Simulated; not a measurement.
Values are calculated unless marked as measured or tabulated.
Species: Fl. Configuration: [Rn] 5f14 6d10 7s2 7p2 (a chosen configuration; the ground configuration is not known).

Level of theory: scalar-relativistic Kohn-Sham, r2SCAN, spin-polarised, spherical densities, finite nucleus; open shells are filled with parallel spins first (spin-orbit coupling, left out, can overturn this in heavy ions); meta-GGA in the generalised Kohn-Sham scheme; Fermi nuclear charge, rms radius 6.1 fm (estimated from 0.836 A^(1/3) + 0.57 fm) (a radial shooting solver on a logarithmic mesh with Libxc functionals).

Energy parts (hartree):
part                        energy
total                  -49237.3133
kinetic                 66244.5027
electron-nucleus      -132182.0677
Hartree                 17405.8625
exchange-correlation     -705.6109

Orbitals (lengths in bohr, moments of r in powers of bohr; <r^-3> diverges for s and p1/2; r(max) is where P^2 peaks):
\begin{tabular}{lrrrr}
orbital & occ. & eigenvalue (hartree) & r(max) & <r^-3> \\ \hline
1s up & 1 & -7424.340 & 0.005005 & - \\
1s down & 1 & -7424.339 & 0.005005 & - \\
2s down & 1 & -1526.964 & 0.03306 & - \\
2s up & 1 & -1526.964 & 0.03306 & - \\
2p up & 3 & -1131.599 & 0.03107 & 126800 \\
2p down & 3 & -1131.599 & 0.03107 & 126800 \\
3s up & 1 & -411.8988 & 0.09611 & - \\
3s down & 1 & -411.8986 & 0.09611 & - \\
3p up & 3 & -306.5097 & 0.1053 & 33710 \\
3p down & 3 & -306.5095 & 0.1053 & 33710 \\
3d up & 5 & -244.7956 & 0.08761 & 2865 \\
3d down & 5 & -244.7955 & 0.08761 & 2865 \\
4s up & 1 & -119.1514 & 0.2134 & - \\
4s down & 1 & -119.1511 & 0.2134 & - \\
4p up & 3 & -85.03372 & 0.2403 & 9883 \\
4p down & 3 & -85.03341 & 0.2403 & 9883 \\
4d up & 5 & -61.47836 & 0.2434 & 795.0 \\
4d down & 5 & -61.47804 & 0.2434 & 795.0 \\
4f up & 7 & -39.97541 & 0.2051 & 186.1 \\
4f down & 7 & -39.97510 & 0.2051 & 186.1 \\
5s up & 1 & -31.55152 & 0.4253 & - \\
5s down & 1 & -31.55056 & 0.4253 & - \\
5p up & 3 & -20.23261 & 0.4891 & 2826 \\
5p down & 3 & -20.23194 & 0.4891 & 2826 \\
5d up & 5 & -11.57652 & 0.5368 & 203.5 \\
5d down & 5 & -11.57571 & 0.5368 & 203.5 \\
6s up & 1 & -6.04288 & 0.8368 & - \\
6s down & 1 & -6.04036 & 0.8368 & - \\
5f up & 7 & -3.66801 & 0.5875 & 35.85 \\
5f down & 7 & -3.66680 & 0.5874 & 35.85 \\
6p up & 3 & -2.90902 & 1.017 & 590.3 \\
6p down & 3 & -2.90899 & 1.017 & 589.4 \\
6d up & 5 & -0.64901 & 1.293 & 26.00 \\
6d down & 5 & -0.64238 & 1.292 & 26.54 \\
7s up & 1 & -0.59969 & 1.901 & - \\
7s down & 1 & -0.56348 & 1.872 & - \\
7p up & 2 & -0.14182 & 2.837 & 42.41 \\
\end{tabular}

The highest occupied level is 7p up at -3.859 eV. Spin moment in Bohr magnetons: 2. The electron density at the nucleus is 4.886e+07 e/bohr^3 (large components only).

The run behind this needed 0.33 s on one thread (processor not recorded).
